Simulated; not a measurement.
# Molecular dynamics of C2H9AlO

Input:

```yaml
crystal:
  periodic: [false, false, false]
  atoms:
    - { symbol: Al, position_ang: [-0.1813, 0.3219, 0.5378] }
    - { symbol: H, position_ang: [1.2688, -0.8773, 1.2195] }
    - { symbol: C, position_ang: [0.4468, 1.9201, -0.4316] }
    - { symbol: O, position_ang: [-1.4507, 0.2145, 1.5648] }
    - { symbol: H, position_ang: [0.7185, -1.1515, 0.4422] }
    - { symbol: C, position_ang: [-0.0009, -1.6134, -0.6702] }
    - { symbol: H, position_ang: [-0.028, 2.0367, -1.4074] }
    - { symbol: H, position_ang: [0.2656, 2.8412, 0.1265] }
    - { symbol: H, position_ang: [1.52, 1.8448, -0.6095] }
    - { symbol: H, position_ang: [-2.1658, 0.1012, 2.1723] }
    - { symbol: H, position_ang: [-0.8698, -1.2675, -1.2626] }
    - { symbol: H, position_ang: [-0.3109, -2.5856, -0.2791] }
    - { symbol: H, position_ang: [0.7878, -1.7852, -1.4027] }
magnetization:
  spin_polarized: true
basis:
  gaussian: { orbitals: "6-31G" }
hamiltonian:
  xc: pbe0
md:
  timestep: 0.5
  n_steps: 150
  ensemble: nve
  temperature: 1000.0
  initial_velocities: maxwell_boltzmann
  seed: 783392
```

Launched with:

```bash
$ dft run input.yaml --threads 1 --pin off --max-ram 2048MiB --backend cpu --events-out ev --progress --plain --runs-dir out
```

It starts from a rough guess of a transition structure, not a stationary point.

Output, in part (one step line in 3, the closing report, with atoms numbered from 0):

```
md step     0: t =     0.00 fs  T =  1000.0 K  F+E_penalty+E_count = -10853.69562213 eV  E_kin = 1.421860 eV  conserved = -10852.27376214 eV  (27 SCF iters)
md step     3: t =     1.50 fs  T =   866.1 K  F+E_penalty+E_count = -10853.50175263 eV  E_kin = 1.231524 eV  conserved = -10852.27022886 eV  (30 SCF iters)
md step     6: t =     3.00 fs  T =   760.3 K  F+E_penalty+E_count = -10853.34999949 eV  E_kin = 1.081055 eV  conserved = -10852.26894467 eV  (30 SCF iters)
md step     9: t =     4.50 fs  T =   819.8 K  F+E_penalty+E_count = -10853.43623315 eV  E_kin = 1.165616 eV  conserved = -10852.27061715 eV  (29 SCF iters)
md step    12: t =     6.00 fs  T =   910.8 K  F+E_penalty+E_count = -10853.56801653 eV  E_kin = 1.295081 eV  conserved = -10852.27293555 eV  (31 SCF iters)
md step    15: t =     7.50 fs  T =   877.7 K  F+E_penalty+E_count = -10853.51960741 eV  E_kin = 1.248021 eV  conserved = -10852.27158643 eV  (30 SCF iters)
md step    18: t =     9.00 fs  T =   944.4 K  F+E_penalty+E_count = -10853.61042054 eV  E_kin = 1.342777 eV  conserved = -10852.26764401 eV  (29 SCF iters)
md step    21: t =    10.50 fs  T =  1316.5 K  F+E_penalty+E_count = -10854.14817252 eV  E_kin = 1.871950 eV  conserved = -10852.27622292 eV  (29 SCF iters)
md step    24: t =    12.00 fs  T =  1404.5 K  F+E_penalty+E_count = -10854.27047904 eV  E_kin = 1.997069 eV  conserved = -10852.27341015 eV  (30 SCF iters)
md step    27: t =    13.50 fs  T =  1314.1 K  F+E_penalty+E_count = -10854.13840812 eV  E_kin = 1.868521 eV  conserved = -10852.26988754 eV  (28 SCF iters)
md step    30: t =    15.00 fs  T =  1348.9 K  F+E_penalty+E_count = -10854.18835266 eV  E_kin = 1.917912 eV  conserved = -10852.27044098 eV  (28 SCF iters)
md step    33: t =    16.50 fs  T =  1489.1 K  F+E_penalty+E_count = -10854.38906894 eV  E_kin = 2.117252 eV  conserved = -10852.27181664 eV  (28 SCF iters)
md step    36: t =    18.00 fs  T =  1598.4 K  F+E_penalty+E_count = -10854.54718743 eV  E_kin = 2.272736 eV  conserved = -10852.27445103 eV  (28 SCF iters)
md step    39: t =    19.50 fs  T =  1521.3 K  F+E_penalty+E_count = -10854.43398802 eV  E_kin = 2.163062 eV  conserved = -10852.27092600 eV  (26 SCF iters)
md step    42: t =    21.00 fs  T =  1599.0 K  F+E_penalty+E_count = -10854.54535647 eV  E_kin = 2.273555 eV  conserved = -10852.27180180 eV  (28 SCF iters)
md step    45: t =    22.50 fs  T =  1734.9 K  F+E_penalty+E_count = -10854.74262784 eV  E_kin = 2.466751 eV  conserved = -10852.27587661 eV  (28 SCF iters)
md step    48: t =    24.00 fs  T =  1597.0 K  F+E_penalty+E_count = -10854.54118616 eV  E_kin = 2.270652 eV  conserved = -10852.27053426 eV  (29 SCF iters)
md step    51: t =    25.50 fs  T =  1523.3 K  F+E_penalty+E_count = -10854.43695990 eV  E_kin = 2.165882 eV  conserved = -10852.27107771 eV  (29 SCF iters)
md step    54: t =    27.00 fs  T =  1531.7 K  F+E_penalty+E_count = -10854.44843818 eV  E_kin = 2.177918 eV  conserved = -10852.27051976 eV  (28 SCF iters)
md step    57: t =    28.50 fs  T =  1637.4 K  F+E_penalty+E_count = -10854.59996736 eV  E_kin = 2.328215 eV  conserved = -10852.27175186 eV  (28 SCF iters)
md step    60: t =    30.00 fs  T =  1722.3 K  F+E_penalty+E_count = -10854.72385130 eV  E_kin = 2.448838 eV  conserved = -10852.27501320 eV  (28 SCF iters)
md step    63: t =    31.50 fs  T =  1596.1 K  F+E_penalty+E_count = -10854.53991167 eV  E_kin = 2.269476 eV  conserved = -10852.27043616 eV  (28 SCF iters)
md step    66: t =    33.00 fs  T =  1614.9 K  F+E_penalty+E_count = -10854.56591055 eV  E_kin = 2.296138 eV  conserved = -10852.26977289 eV  (28 SCF iters)
md step    69: t =    34.50 fs  T =  1859.1 K  F+E_penalty+E_count = -10854.91672723 eV  E_kin = 2.643405 eV  conserved = -10852.27332190 eV  (28 SCF iters)
md step    72: t =    36.00 fs  T =  1982.1 K  F+E_penalty+E_count = -10855.09253051 eV  E_kin = 2.818327 eV  conserved = -10852.27420318 eV  (30 SCF iters)
md step    75: t =    37.50 fs  T =  1900.8 K  F+E_penalty+E_count = -10854.97432729 eV  E_kin = 2.702617 eV  conserved = -10852.27171039 eV  (30 SCF iters)
md step    78: t =    39.00 fs  T =  1820.5 K  F+E_penalty+E_count = -10854.85876063 eV  E_kin = 2.588566 eV  conserved = -10852.27019466 eV  (31 SCF iters)
md step    81: t =    40.50 fs  T =  1868.0 K  F+E_penalty+E_count = -10854.92893283 eV  E_kin = 2.656016 eV  conserved = -10852.27291681 eV  (31 SCF iters)
md step    84: t =    42.00 fs  T =  1854.3 K  F+E_penalty+E_count = -10854.90938973 eV  E_kin = 2.636539 eV  conserved = -10852.27285099 eV  (31 SCF iters)
md step    87: t =    43.50 fs  T =  1822.1 K  F+E_penalty+E_count = -10854.86282188 eV  E_kin = 2.590799 eV  conserved = -10852.27202281 eV  (31 SCF iters)
md step    90: t =    45.00 fs  T =  1849.3 K  F+E_penalty+E_count = -10854.90090625 eV  E_kin = 2.629508 eV  conserved = -10852.27139806 eV  (31 SCF iters)
md step    93: t =    46.50 fs  T =  1942.1 K  F+E_penalty+E_count = -10855.03459980 eV  E_kin = 2.761421 eV  conserved = -10852.27317862 eV  (29 SCF iters)
md step    96: t =    48.00 fs  T =  1967.1 K  F+E_penalty+E_count = -10855.07110658 eV  E_kin = 2.796879 eV  conserved = -10852.27422755 eV  (28 SCF iters)
md step    99: t =    49.50 fs  T =  1824.2 K  F+E_penalty+E_count = -10854.86502251 eV  E_kin = 2.593781 eV  conserved = -10852.27124103 eV  (29 SCF iters)
md step   102: t =    51.00 fs  T =  1745.0 K  F+E_penalty+E_count = -10854.75257737 eV  E_kin = 2.481208 eV  conserved = -10852.27136923 eV  (29 SCF iters)
md step   105: t =    52.50 fs  T =  1733.0 K  F+E_penalty+E_count = -10854.73719629 eV  E_kin = 2.464044 eV  conserved = -10852.27315239 eV  (29 SCF iters)
md step   108: t =    54.00 fs  T =  1694.7 K  F+E_penalty+E_count = -10854.68115986 eV  E_kin = 2.409597 eV  conserved = -10852.27156288 eV  (29 SCF iters)
md step   111: t =    55.50 fs  T =  1703.5 K  F+E_penalty+E_count = -10854.69410203 eV  E_kin = 2.422137 eV  conserved = -10852.27196529 eV  (31 SCF iters)
md step   114: t =    57.00 fs  T =  1755.0 K  F+E_penalty+E_count = -10854.76763854 eV  E_kin = 2.495339 eV  conserved = -10852.27229916 eV  (30 SCF iters)
md step   117: t =    58.50 fs  T =  1754.4 K  F+E_penalty+E_count = -10854.76874402 eV  E_kin = 2.494492 eV  conserved = -10852.27425173 eV  (31 SCF iters)
md step   120: t =    60.00 fs  T =  1574.6 K  F+E_penalty+E_count = -10854.50946802 eV  E_kin = 2.238895 eV  conserved = -10852.27057334 eV  (31 SCF iters)
md step   123: t =    61.50 fs  T =  1500.0 K  F+E_penalty+E_count = -10854.40218124 eV  E_kin = 2.132838 eV  conserved = -10852.26934370 eV  (31 SCF iters)
md step   126: t =    63.00 fs  T =  1642.1 K  F+E_penalty+E_count = -10854.60708262 eV  E_kin = 2.334853 eV  conserved = -10852.27222975 eV  (31 SCF iters)
md step   129: t =    64.50 fs  T =  1802.6 K  F+E_penalty+E_count = -10854.83601269 eV  E_kin = 2.563020 eV  conserved = -10852.27299258 eV  (30 SCF iters)
md step   132: t =    66.00 fs  T =  1844.9 K  F+E_penalty+E_count = -10854.89852293 eV  E_kin = 2.623253 eV  conserved = -10852.27526995 eV  (30 SCF iters)
md step   135: t =    67.50 fs  T =  1746.6 K  F+E_penalty+E_count = -10854.75216175 eV  E_kin = 2.483391 eV  conserved = -10852.26877116 eV  (29 SCF iters)
md step   138: t =    69.00 fs  T =  1870.8 K  F+E_penalty+E_count = -10854.93487629 eV  E_kin = 2.660000 eV  conserved = -10852.27487582 eV  (29 SCF iters)
md step   141: t =    70.50 fs  T =  1864.1 K  F+E_penalty+E_count = -10854.92344653 eV  E_kin = 2.650544 eV  conserved = -10852.27290234 eV  (29 SCF iters)
md step   144: t =    72.00 fs  T =  1764.3 K  F+E_penalty+E_count = -10854.77926382 eV  E_kin = 2.508625 eV  conserved = -10852.27063890 eV  (30 SCF iters)
md step   147: t =    73.50 fs  T =  1764.4 K  F+E_penalty+E_count = -10854.78089656 eV  E_kin = 2.508763 eV  conserved = -10852.27213320 eV  (30 SCF iters)
md step   150: t =    75.00 fs  T =  1797.6 K  F+E_penalty+E_count = -10854.82810647 eV  E_kin = 2.556003 eV  conserved = -10852.27210388 eV  (27 SCF iters)
Total energy: -10854.82813837 eV, -398.9075764185 hartree
Atom 0 at     0.052119     1.037184     1.283868 Å, force     0.619829    -0.196218    -0.461213 eV/Å
Atom 1 at     1.296661     1.272742     2.372709 Å, force    -0.843303    -0.272403    -0.123150 eV/Å
Atom 2 at     0.040682     1.675057    -0.530897 Å, force     0.043581    -0.021663     0.017682 eV/Å
Atom 3 at    -1.308261     0.057459     1.110665 Å, force    -1.505304    -1.092680     1.049073 eV/Å
Atom 4 at    -0.995646    -2.925686    -1.029318 Å, force    -2.602585    -1.863746     0.820005 eV/Å
Atom 5 at    -0.106665    -2.527282    -1.328546 Å, force     2.743786     2.289849    -1.644700 eV/Å
Atom 6 at    -0.985935     1.580447    -0.901437 Å, force     0.221512     0.196811     0.008999 eV/Å
Atom 7 at     0.401583     2.663990    -0.547854 Å, force     0.211798     1.871191    -0.442228 eV/Å
Atom 8 at     0.707248     1.141656    -1.185379 Å, force     0.356304    -0.697162    -0.410115 eV/Å
Atom 9 at    -2.190096    -0.281976     0.902884 Å, force     0.910503     0.219209     0.365869 eV/Å
Atom 10 at     0.634103    -3.271282    -1.723460 Å, force    -0.802785     0.438908     0.505198 eV/Å
Atom 11 at     0.311423    -2.029721    -0.385950 Å, force    -0.372224    -0.112755    -1.757033 eV/Å
Atom 12 at    -0.402516    -1.837728    -2.237417 Å, force     1.018889    -0.759342     2.071613 eV/Å
Dipole moment:    -0.228660     0.022747     0.072971 e Å
```

The run went to its last step. The conserved energy stayed within 0.51 meV per atom of its start (net change 0.13 meV per atom), so the integration is sound. The system heated up, since it started high on the potential surface and ran downhill. A run of 0.075 ps of so small a system gives no equilibrium averages. The orbitals stay closed-shell, which can raise the energy where a bond breaks towards radicals; this wasn't checked here. Limits of this set-up: no polarisation functions.

The step under study would form Al1–C6, H2–H5 and break Al1–H2, H5–C6. These pairs go: Al1–C6 2.29 → 4.42 Å, H2–H5 0.99 → 5.87 Å, Al1–H2 2.00 → 1.67 Å, H5–C6 1.40 → 1.02 Å. In the last frame they stand as before the step (other bonds may differ from the relaxed reactants and products). Also parted: Al1–H5 1.73 → 4.71 Å. It ends as CH4 + CH5AlO. Pairs count as bonded within 1.25 times the sum of covalent radii (0.12 Å more for H–H).

Last frame:

```xyz
13
Properties=species:S:1:pos:R:3
Al 0.052 1.037 1.284
H 1.297 1.273 2.373
C 0.041 1.675 -0.531
O -1.308 0.058 1.111
H -0.996 -2.926 -1.029
C -0.107 -2.527 -1.329
H -0.986 1.580 -0.901
H 0.402 2.664 -0.548
H 0.707 1.142 -1.185
H -2.190 -0.282 0.903
H 0.634 -3.271 -1.724
H 0.311 -2.030 -0.386
H -0.403 -1.838 -2.237
```

The run took 9.9 min on 1 thread of Arm Neoverse V2 (shared host), peak memory 0.17 GiB.
